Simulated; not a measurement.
Ionisation ladder of samarium, from Sm XXIII to Sm XLIV. Each ion is in the ground configuration listed by NIST, and IE = E(next ion) - E(this ion). Calculated with a radial shooting solver on a logarithmic mesh with Libxc functionals: Dirac Kohn-Sham, exchange-only PBE, spin-unpolarised, spherical densities, finite nucleus; open shells fill j = l - 1/2 first; Fermi nuclear charge, rms radius 5.0819 fm.

species,configuration,E (hartree),"IE, Delta-SCF (eV)",-e(HOMO) (eV),HOMO,<r> HOMO (bohr),"IE, NIST (eV)",kind,error (eV)
Sm XXIII,[Kr] 4d4,-10226.9041,701.47,681.86,4d3/2,0.575,702,theory,-0.5
Sm XXIV,[Kr] 4d3,-10201.1256,741.10,721.18,4d3/2,0.568,742,theory,-0.9
Sm XXV,[Kr] 4d2,-10173.8907,781.33,761.12,4d3/2,0.562,782,theory,-0.7
Sm XXVI,[Kr] 4d1,-10145.1772,822.16,801.65,4d3/2,0.556,822,theory,+0.2
Sm XXVII,[Kr],-10114.9635,976.29,955.61,4p3/2,0.551,976,theory,+0.3
Sm XXVIII,[Ar] 3d10 4s2 4p5,-10079.0855,1017.9,997.03,4p3/2,0.547,1016,theory,+1.9
Sm XXIX,[Ar] 3d10 4s2 4p4,-10041.6788,1059.8,1038.8,4p3/2,0.542,1060,theory,-0.2
Sm XXX,[Ar] 3d10 4s2 4p3,-10002.7309,1102.1,1080.9,4p3/2,0.538,1103,theory,-0.9
Sm XXXI,[Ar] 3d10 4s2 4p2,-9962.2311,1183.6,1161.6,4p1/2,0.516,1180,theory,+3.6
Sm XXXII,[Ar] 3d10 4s2 4p1,-9918.7342,1227.9,1205.7,4p1/2,0.513,1226,theory,+1.9
Sm XXXIII,[Ar] 3d10 4s2,-9873.6104,1340.7,1318.4,4s1/2,0.509,1332,theory,+8.7
Sm XXXIV,[Ar] 3d10 4s1,-9824.3391,1385.8,1363.2,4s1/2,0.506,1381.6,semi-emp.,+4.3
Sm XXXV,[Ar] 3d10,-9773.4112,2369.3,2319.7,3d5/2,0.225,2371,theory,-1.7
Sm XXXVI,[Ar] 3d9,-9686.3398,2469.7,2419.3,3d5/2,0.223,2466,theory,+3.7
Sm XXXVII,[Ar] 3d8,-9595.5804,2571.5,2520.4,3d5/2,0.221,2569,theory,+2.5
Sm XXXVIII,[Ar] 3d7,-9501.0780,2674.9,2623.0,3d5/2,0.218,2676,theory,-1.1
Sm XXXIX,[Ar] 3d6,-9402.7781,2779.7,2727.0,3d5/2,0.216,2782,theory,-2.3
Sm XL,[Ar] 3d5,-9300.6272,2885.9,2832.5,3d5/2,0.214,2887,theory,-1.1
Sm XLI,[Ar] 3d4,-9194.5725,3027.0,2972.2,3d3/2,0.209,3028,theory,-1.0
Sm XLII,[Ar] 3d3,-9083.3307,3137.6,3082.1,3d3/2,0.207,3137,theory,+0.6
Sm XLIII,[Ar] 3d2,-8968.0246,3249.6,3193.4,3d3/2,0.205,3253,theory,-3.4
Sm XLIV,[Ar] 3d1,-8848.6032,3362.9,3306.1,3d3/2,0.203,3363,theory,-0.1

Reference values: NIST Atomic Spectra Database (exp. = measured, semi-emp. = semi-empirical, theory = theoretical value adopted there). The ionisation energy per charge of the ion left behind rises most, in proportion, at Sm XXXV ([Ar] 3d10), from 40.759 to 67.695 eV. Spin polarisation and multiplet splitting are left out, so open shells lie too high by an amount that depends on their filling.

Beside tabulated values, note that spin-unpolarised runs miss the spin-polarisation part of the exchange energy of open shells.

Cost: 23 timed runs behind this took 0.04 to 0.08 s of wall time each (median 0.07 s), on one thread (processor not recorded).
